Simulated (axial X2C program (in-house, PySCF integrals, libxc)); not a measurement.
## What spin–orbit coupling does to MgAt

All values were computed with an in-house all-electron X2C program for linear molecules (integrals from PySCF). Spin-free means the one-electron spin-free X2C Hamiltonian; two-component (2c) means X2C with spin–orbit coupling and atomic mean-field two-electron Coulomb and Gaunt terms, so the difference of the two also holds small scalar two-electron terms. Basis: At dyall-cv3z [12s14p10d5f1g], Mg dyall-cv3z [9s8p6d3f] (cores contracted in-house); Gaussian nuclei, density fitting, unrestricted open shells. Masses: At 209.987 u, Mg 23.985 u.

Spin-free state: M_S = 1/2, Λ = 0 (beyond evenly filled blocks: σα); fragments At + Mg.

| level | Re (Å) | ωe (cm⁻¹) | De (eV) | μ (D) |
| --- | --- | --- | --- | --- |
| PBE0 | 2.673 | 283.8 | 2.062 | 3.06 |
| BHandHLYP | 2.674 | 283.7 | 1.806 | 3.34 |

Dipoles are positive if Mg is the positive end.

Two-component determinant lowest at the distance of the search:

Ω = 1/2 (⟨Sz⟩ = 0.47, ⟨Lz⟩ = 0.03 at PBE0); fragments At + Mg.

| level | Re (Å) | ωe (cm⁻¹) | De (eV) | μ (D) |
| --- | --- | --- | --- | --- |
| PBE0 | 2.709 | 261.0 | 1.348 | 2.70 |
| BHandHLYP | 2.711 | 259.3 | n/a | 2.98 |

Question: From the two tables, how do the constants change at the PBE0 level (2c against spin-free)?

Answer: At the PBE0 level Re increases by 0.036 Å and ωe falls by 22.8 cm⁻¹; De changes by -0.714 eV.

The state is a single determinant with fixed occupations, the lowest that a limited PBE0 search found. Dissociation energies refer to the lowest single-determinant-based atoms at the same level and basis. De is not given where an atomic determinant may have missed its ground term or J level, or where the truncated virtual space spoils (T). Density functionals use the spin component along the axis (collinear). Without a current term, density functionals place determinants with orbital angular momentum somewhat too high.

Run times: 4 timed runs behind this (inputs of 2 atoms) took 12 to 18 s of wall time each, on one thread of Intel Xeon Platinum 8581C (Emerald Rapids). The hosts were shared with other jobs.
